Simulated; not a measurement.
Results of a calculation; reference values are marked as such.
Pu72+, 22 electrons, occupied as [Ar] 3d4 (the NIST ground configuration).

Level of theory: scalar-relativistic Kohn-Sham, BLYP, spin-polarised, spherical densities, finite nucleus; open shells are filled with parallel spins first (spin-orbit coupling, left out, can overturn this in heavy ions); Fermi nuclear charge, rms radius 5.8948 fm (a radial shooting solver on a logarithmic mesh with Libxc functionals).

Energy parts (eV):
part                       energy
total                  -646249.04
kinetic                 790937.29
electron-nucleus      -1501291.08
Hartree                  71668.64
exchange-correlation     -7563.90

Orbitals (lengths in bohr, moments of r in powers of bohr; <r^-3> diverges for s and p1/2):
orbital  occ.  eigenvalue (eV)  <r^-3>
1s up       1        -127913.8       -
1s down     1        -127913.5       -
2s up       1        -28640.48       -
2s down     1        -28615.03       -
2p up       3        -24623.19   52660
2p down     3        -24601.13   52770
3s up       1        -10910.34       -
3s down     1        -10877.38       -
3p up       3        -9769.664   14440
3p down     3        -9737.764   14360
3d up       4        -8938.831    1607
3d down     0        -8898.797    1603

The highest occupied level is 3d up at -8938.8 eV. Spin moment in Bohr magnetons: 4. The electron density at the nucleus is 7.978e+06 e/bohr^3 (large components only). The density falls to 0.001 e/bohr^3 at r = 0.47 bohr.

Time and hardware: the run behind this took 0.13 s on one thread (processor not recorded).
